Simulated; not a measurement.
Consider the substitution at a C–Se bond: `C[Se][SiH2]Cl` + `[OH][GaH][OH]` → `C[O][GaH][OH]` + `Cl[SiH2][SeH]`.

Isolated molecules relaxed with PBE0-D4/def2-TZVP; ΔE leaves out vibrations. CCSD(T)/CBS adds triple-zeta CCSD(T) − MP2 to the extrapolated MP2 energy (def2 sets, frozen cores). Functionals use def2-TZVPP. For Ga, Se outer-core shells are correlated without core-valence functions, which leaves a few kJ/mol of doubt a bond. Scalar relativity is left out up to krypton. One conformer a species, not always the lowest.

| level | ΔE (kJ/mol) | difference from CCSD(T)/CBS |
| --- | --- | --- |
| PBE-D4 | 63.1 | -1.6 |
| revPBE-D4 | 64.2 | -0.5 |
| CAM-B3LYP-D4 | 54.3 | -10.4 |
| ωB97M-V | 61.0 | -3.7 |
| PBE-QIDH | 63.9 | -0.8 |
| PBE | 61.3 | -3.4 |
| r2SCANh | 60.8 | -3.9 |
| SCS-MP2/def2-TZVPP | 64.1 | -0.6 |
| MP2/def2-QZVPP | 72.0 | 7.3 |
| SCS-MP2/def2-QZVPP | 65.9 | 1.2 |
| CCSD(T)/CBS | 64.7 | 0 |

Largest T1 diagnostic among the species: 0.015.

At CCSD(T), def2-SVP lies −22.7 kJ/mol from the extrapolated value and def2-TZVPP −2.8 kJ/mol. Leaving LDA and LC-ωPBE aside and taking each functional with its dispersion term where it has one, the values spread over 9.8 kJ/mol, from CAM-B3LYP-D4 to revPBE-D4. LDA lies −4.3 kJ/mol from PBE without D4.

CCSD(T)/CBS has its own doubt, a few kJ/mol and more with outer-core shells, so smaller differences from it don't rank the levels.

Wall times of runs on species here (6 to 9 atoms): revPBE-D4/def2-TZVPP single point (4 runs), 0.85 to 1.9 s each on 2 to 4 threads; PBE0-D4/def2-TZVP vibrational analysis (4 runs), 31 s to 2.4 min each on 2 to 4 threads, plus one NVIDIA H100 GPU for one of the runs. They ran on AMD EPYC 7R13 or Arm Neoverse V1 (where recorded). Some hosts and some GPUs were shared, and the program was a development build.
